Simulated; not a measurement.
Reactions of C2H6N2Si (`NC1=C[SiH]1N`).

Program: an electronic-structure code. Geometries: PBE0-D4/def2-TZVP. ΔE: electronic, gas phase. CCSD(T)/CBS is the MP2 limit (def2-TZVPP, def2-QZVPP) plus CCSD(T) − MP2 in def2-TZVPP, frozen cores. This one scheme is used for every species, atoms too. No spin–orbit coupling; open shells (•) take unrestricted orbitals. Spin–orbit coupling would lower the free atoms: a little for C, Si. Each species was taken in one conformer, which may not be the lowest.

(1) Order these by ΔE at CCSD(T)/CBS, lowest first. (Best estimate.)
A. `NC1=C[SiH]1N` + H₂S → `N[SiH]1C=C1S` + NH₃
B. `NC1=C[SiH]1N` + SiH₄ → `NC1=C[SiH]1[SiH3]` + NH₃
C. `NC1=C[SiH]1N` → `C/N=C1\N[SiH2]1`
D. `NC1=C[SiH]1N` → 2 C• + 6 H• + 2 N• + Si•
E. `NC1=C[SiH]1N` → `C1=NC[SiH2]N1`
F. `NC1=C[SiH]1N` → `NC1N=C1[SiH3]`
G. `NC1=C[SiH]1N` → `C[SiH]1N=C1N`
H. `NC1=C[SiH]1N` + H₂ → `NC1=C[SiH2]1` + NH₃

Largest T1 diagnostic: 0.014, for `C[SiH]1N=C1N`.

## Answers

(1) E (-0.81 eV), A (-0.13 eV), G (+0.02 eV), H (+0.47 eV), B (+0.63 eV), C (+1.15 eV), F (+1.60 eV), D (+42.96 eV).

Wall-clock times of runs on species here: CCSD(T)/def2-TZVPP single point (12 runs), 0.1 s to 2.6 min each. They ran on 2 to 4 threads of various AMD EPYC and Arm Neoverse processors (where recorded). Some shared hosts; development build.
